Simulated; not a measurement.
Two isomers of CH8GeSSi: A = `[SiH3]S[CH2][GeH3]`, B = `S[SiH2][CH2][GeH3]`.

Program: an electronic-structure code. Geometries: PBE0-D4/def2-TZVP. ΔE: electronic, gas phase. CCSD(T)/CBS adds triple-zeta CCSD(T) − MP2 to the extrapolated MP2 energy (def2 sets, frozen cores). DFT in def2-TZVPP. B3LYP here is the variant with VWN-RPA as its local correlation; programs differ in this. For Ge outer-core shells are correlated without core-valence functions, which leaves a few kJ/mol of doubt a bond. Scalar relativity is left out up to krypton. Each species was taken in one conformer, which may not be the lowest.

Which isomer does CCSD(T)/CBS put lower? Give the gap. (Estimate.)

The program gave: B, by 16.0 kcal/mol.

Give E(B) − E(A) in kcal/mol with B3LYP, B3LYP-D4, CCSD(T)/def2-TZVPP, HF/def2-TZVPP, CCSD/def2-TZVPP, PBE0-D4, PBE-D4. (Estimate.)

The calculation gave: B3LYP -14.8, B3LYP-D4 -15.4, CCSD(T)/def2-TZVPP -16.3, HF/def2-TZVPP -15.2, CCSD/def2-TZVPP -16.5, PBE0-D4 -16.0, PBE-D4 -15.2. None reverses the order clearly.

Does the order hold for the free energy at 298.15 K (harmonic terms from PBE0-D4)? (Estimate.)

The calculation gave: Yes: G(B) − G(A) = -15.7 kcal/mol, for one conformer each. Modes under 60 cm⁻¹, often nearly free rotors, make the harmonic entropy too high.

Largest T1 diagnostic: 0.011.

From BLYP to BHLYP (50 % exact exchange), in def2-TZVPP and without D4, E(B) − E(A) moves by −1.6 kcal/mol. In def2-TZVPP, CCSD(T) changes the Hartree–Fock value by −1.1 kcal/mol (the triples alone add +0.2 kcal/mol) and MP2 changes it by −1.2 kcal/mol.

Wall-clock times of runs on species here (12 atoms): PBE-D4/def2-TZVPP single point (2 runs), 1.9 to 2.8 s each; B3LYP-D4/def2-TZVPP single point (2 runs), 4.1 to 6 s each; PBE0-D4/def2-TZVP relaxation (2 runs), 23 to 24 s each; PBE0-D4/def2-TZVP vibrational analysis (2 runs), 2.8 to 3.5 min each. They ran on 4 threads of Arm Neoverse V2 or Intel Xeon Platinum 8581C (where recorded). Some hosts were shared with other jobs. The program was a development build.
